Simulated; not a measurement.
Consider the substitution at a C–O bond: `C[O][Mg][Cl]` + `FC([SiH3])S` → `CSC(F)[SiH3]` + `[OH][Mg][Cl]`.

Program: an electronic-structure code. Geometries: PBE0-D4/def2-TZVP. ΔE: electronic, gas phase. CCSD(T)/CBS adds triple-zeta CCSD(T) − MP2 to the extrapolated MP2 energy (def2 sets, frozen cores). Functionals use def2-TZVPP. B3LYP here is the variant with VWN-RPA as its local correlation; programs differ in this. For Mg outer-core shells are correlated without core-valence functions, which leaves a few kJ/mol of doubt a bond. One conformer a species, not always the lowest.

```csv
level,ΔE (kJ/mol)
r2SCAN,-54.1
PBE0,-52.0
B3LYP,-46.3
HF/def2-TZVPP,-40.5
MP2/def2-TZVPP,-60.5
CCSD(T)/def2-TZVPP,-52.3
HF/CBS(def2),-39.6
CCSD/CBS(def2),-54.8
```

What does CCSD(T)/CBS give? (An estimate is asked.)

Computed: -56.9 kJ/mol. The listed levels differ from it by 2.8, 4.9, 10.6, 16.4, -3.6, 4.6, 17.3, 2.1 kJ/mol.

Largest T1 diagnostic among the species: 0.012.

The D4 term adds −3.9 kJ/mol with B3LYP and −2.2 kJ/mol with PBE0; it sums over pairs of atoms, weighted by their polarisabilities, and B3LYP, whose exchange is more repulsive, gets the larger term. In def2-TZVPP, CCSD(T) changes the Hartree–Fock value by −11.8 kJ/mol (the triples alone add −2.0 kJ/mol) and MP2 changes it by −20.0 kJ/mol.

CCSD(T)/CBS has its own doubt, a few kJ/mol and more with outer-core shells, so smaller differences from it don't rank the levels.

Wall times of runs on species here (4 to 12 atoms): PBE0-D4/def2-TZVPP single point (4 runs), 0.65 to 3.8 s each; PBE0-D4/def2-TZVP relaxation (4 runs), 6.5 to 41 s each; PBE0-D4/def2-TZVP vibrational analysis (3 runs), 8.5 s to 2.3 min each; CCSD(T)/def2-TZVPP single point (4 runs), 2.3 s to 4 min each. They ran on 2 to 4 threads of Arm Neoverse V1 or Intel Xeon 6975P-C. The hosts were shared, so the times are rough. The program was a development build.
